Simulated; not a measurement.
Born–Oppenheimer molecular dynamics of BBrF2H2 (6 atoms, charge 0, multiplicity 1). It starts at the highest image of a converged band. Of that band: Neighbouring images differ by up to 1.5 eV, so the band resolves the path poorly. A vibrational analysis at the climbing image gives one clearly imaginary mode, 1343i cm⁻¹: a first-order saddle point.

Computed with RHF/def2-SVP.

```
ensemble                      : NVE (velocity Verlet)
time step                     : 0.5 fs
steps asked                   : 200
starting velocities drawn for : 300 K
seed                          : 8989
```

Frames 1 fs apart, positions in Å, forces in eV/Å.

Velocities at 0 fs (Å/ps):

```
B 1.48 -8.23 5.19
H -7.82 -21.65 -4.22
F -2.77 2.07 -1.38
F 4.23 -1.81 0.52
Br -0.54 1.28 -0.16
H 6.94 3.26 -22.45
```

```xyz
6
Properties=species:S:1:pos:R:3:forces:R:3 time_fs=0 energy_less_start_eV=0.000 T=300
B 0.012 -0.181 0.100 0.00 0.00 0.00
H 0.007 0.175 1.374 0.00 0.00 0.00
F 1.146 0.116 -0.474 0.00 0.00 0.00
F -1.142 0.050 -0.465 0.00 0.00 0.00
Br 0.079 -2.416 0.718 0.00 0.00 0.00
H 0.036 -0.830 1.406 0.00 0.00 0.00
6
Properties=species:S:1:pos:R:3:forces:R:3 time_fs=1 energy_less_start_eV=0.008 T=285
B 0.013 -0.190 0.105 0.00 -0.02 -0.45
H -0.001 0.153 1.370 0.04 0.26 0.15
F 1.143 0.118 -0.475 0.01 -0.01 0.10
F -1.138 0.049 -0.464 -0.05 0.00 0.04
Br 0.078 -2.415 0.717 0.02 -0.17 -0.11
H 0.043 -0.826 1.384 -0.02 -0.07 0.27
6
Properties=species:S:1:pos:R:3:forces:R:3 time_fs=2 energy_less_start_eV=0.028 T=246
B 0.015 -0.198 0.110 0.00 -0.01 -0.87
H -0.009 0.135 1.367 0.08 0.51 0.28
F 1.140 0.121 -0.477 0.02 -0.03 0.18
F -1.134 0.047 -0.464 -0.10 0.00 0.08
Br 0.078 -2.413 0.717 0.05 -0.32 -0.20
H 0.049 -0.824 1.365 -0.04 -0.14 0.53
6
Properties=species:S:1:pos:R:3:forces:R:3 time_fs=3 energy_less_start_eV=0.052 T=199
B 0.016 -0.206 0.114 0.00 0.03 -1.19
H -0.015 0.120 1.367 0.11 0.67 0.35
F 1.137 0.123 -0.478 0.04 -0.05 0.26
F -1.130 0.045 -0.463 -0.16 -0.01 0.10
Br 0.077 -2.412 0.717 0.07 -0.45 -0.28
H 0.056 -0.823 1.350 -0.06 -0.19 0.76
6
Properties=species:S:1:pos:R:3:forces:R:3 time_fs=4 energy_less_start_eV=0.070 T=166
B 0.018 -0.214 0.117 0.00 0.09 -1.36
H -0.021 0.113 1.370 0.14 0.72 0.35
F 1.135 0.125 -0.479 0.08 -0.08 0.31
F -1.126 0.043 -0.462 -0.23 -0.02 0.12
Br 0.077 -2.411 0.717 0.08 -0.55 -0.34
H 0.061 -0.823 1.343 -0.07 -0.15 0.92
6
Properties=species:S:1:pos:R:3:forces:R:3 time_fs=5 energy_less_start_eV=0.073 T=159
B 0.019 -0.223 0.119 0.00 0.15 -1.33
H -0.025 0.112 1.377 0.17 0.64 0.28
F 1.132 0.127 -0.480 0.13 -0.11 0.35
F -1.122 0.041 -0.462 -0.31 -0.04 0.11
Br 0.076 -2.410 0.716 0.10 -0.61 -0.38
H 0.067 -0.825 1.345 -0.09 -0.03 0.98
6
Properties=species:S:1:pos:R:3:forces:R:3 time_fs=6 energy_less_start_eV=0.064 T=177
B 0.021 -0.231 0.119 0.00 0.19 -1.15
H -0.028 0.117 1.386 0.21 0.45 0.16
F 1.129 0.129 -0.481 0.20 -0.14 0.36
F -1.118 0.040 -0.461 -0.41 -0.05 0.10
Br 0.076 -2.409 0.716 0.11 -0.62 -0.40
H 0.071 -0.827 1.355 -0.11 0.18 0.93
6
Properties=species:S:1:pos:R:3:forces:R:3 time_fs=7 energy_less_start_eV=0.048 T=209
B 0.022 -0.238 0.119 0.01 0.16 -0.88
H -0.028 0.127 1.397 0.24 0.21 0.04
F 1.127 0.130 -0.481 0.27 -0.16 0.37
F -1.114 0.038 -0.460 -0.50 -0.06 0.09
Br 0.075 -2.408 0.716 0.12 -0.59 -0.41
H 0.074 -0.828 1.375 -0.14 0.43 0.78
6
Properties=species:S:1:pos:R:3:forces:R:3 time_fs=8 energy_less_start_eV=0.029 T=244
B 0.024 -0.246 0.117 0.03 0.05 -0.60
H -0.027 0.138 1.408 0.25 -0.04 -0.03
F 1.124 0.132 -0.482 0.35 -0.17 0.37
F -1.111 0.036 -0.459 -0.59 -0.05 0.09
Br 0.075 -2.407 0.715 0.12 -0.51 -0.40
H 0.076 -0.824 1.402 -0.17 0.71 0.57
6
Properties=species:S:1:pos:R:3:forces:R:3 time_fs=9 energy_less_start_eV=0.008 T=285
B 0.025 -0.254 0.116 0.05 -0.17 -0.38
H -0.023 0.149 1.419 0.25 -0.24 -0.03
F 1.122 0.134 -0.482 0.41 -0.16 0.38
F -1.108 0.034 -0.458 -0.66 -0.03 0.11
Br 0.074 -2.406 0.715 0.13 -0.39 -0.41
H 0.076 -0.814 1.435 -0.18 0.99 0.32
6
Properties=species:S:1:pos:R:3:forces:R:3 time_fs=10 energy_less_start_eV=-0.021 T=342
B 0.026 -0.262 0.114 0.07 -0.52 -0.28
H -0.016 0.158 1.429 0.23 -0.37 0.06
F 1.120 0.135 -0.482 0.47 -0.13 0.42
F -1.105 0.032 -0.457 -0.70 0.02 0.17
Br 0.074 -2.405 0.714 0.12 -0.26 -0.44
H 0.074 -0.794 1.470 -0.19 1.26 0.08
6
Properties=species:S:1:pos:R:3:forces:R:3 time_fs=11 energy_less_start_eV=-0.072 T=440
B 0.028 -0.270 0.111 0.09 -1.02 -0.34
H -0.008 0.164 1.441 0.19 -0.36 0.21
F 1.118 0.137 -0.482 0.49 -0.07 0.49
F -1.103 0.030 -0.456 -0.72 0.09 0.26
Br 0.073 -2.405 0.714 0.12 -0.12 -0.51
H 0.071 -0.762 1.507 -0.17 1.49 -0.11
```

Of the whole run (100 fs, mean temperature of the second half 3431 K): The conserved energy stayed within 0.43 meV per atom of its start (net change 0.088 meV per atom), so the integration is sound. The kinetic energy rose, since the run started high on the potential surface and went downhill. It ends in pieces (BBrF2 + H2), so much of that is their flight and rotation, not heat. A run of 0.1 ps of so small a system gives no equilibrium averages. The orbitals stay closed-shell, which can raise the energy where a bond breaks towards radicals; this wasn't checked here.

Run time: 5.1 min on 1 thread of Arm Neoverse V1, on a shared host, peak memory 0.18 GiB.
